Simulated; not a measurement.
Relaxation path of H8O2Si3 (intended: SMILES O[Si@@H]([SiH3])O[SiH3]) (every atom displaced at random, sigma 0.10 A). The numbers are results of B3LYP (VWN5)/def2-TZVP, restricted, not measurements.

SMILES: O[Si@H](O[SiH3])[SiH3]
```xyz
13

O      0.7725     2.3045    -0.6590
Si     0.0434     0.7042    -0.2764
Si     1.8353    -0.6859    -0.1847
O     -0.8817     0.7816     1.1025
Si    -1.6490    -0.7905     0.9599
H     -0.0880     3.0026    -0.6809
H     -0.6816     0.2943    -1.5143
H      2.4949    -0.1811     0.7935
H      2.7790    -0.1592    -1.5823
H      1.4843    -1.8362    -0.2143
H     -0.9264    -2.0114     0.5823
H     -2.7182    -0.5358    -0.1975
H     -2.4643    -0.8871     1.8712
```
Charge 0, spin multiplicity 1.

Energy above the end point at the optimiser's evaluations (trial steps that it rejected included):

| evaluation | kcal/mol |
|---|---|
| 1 | 116.67 |
| 5 | 1.60 |
| 8 | 0.16 |
| 12 | 0.10 |
| 16 | 0.07 |
| 20 | 0.05 |
| 23 | 0.02 |
| 27 | 0.01 |
| 31 | 0.01 |
| 35 | 0.00 |
| 38 | 0.00 |
| 42 | 0.00 |

Distances along the way (Å):

```json
[
 {"evaluation": "1", "Si3–H9": "1.77", "Si3–H10": "1.20", "Si5–H13": "1.23"},
 {"evaluation": "9", "Si3–H9": "1.48", "Si3–H10": "1.49", "Si5–H13": "1.48"},
 {"evaluation": "17", "Si3–H9": "1.48", "Si3–H10": "1.49", "Si5–H13": "1.48"},
 {"evaluation": "25", "Si3–H9": "1.48", "Si3–H10": "1.49", "Si5–H13": "1.48"},
 {"evaluation": "33", "Si3–H9": "1.48", "Si3–H10": "1.49", "Si5–H13": "1.48"},
 {"evaluation": "42", "Si3–H9": "1.48", "Si3–H10": "1.49", "Si5–H13": "1.48"}
]
```

Outcome: the intended bonds are there; minimum (C1). Another start of this set ends 0.16 kcal/mol lower at this level (same bonds; that end against this one: another conformation, Si–O–Si–Si torsions 58° against 129°; C1).
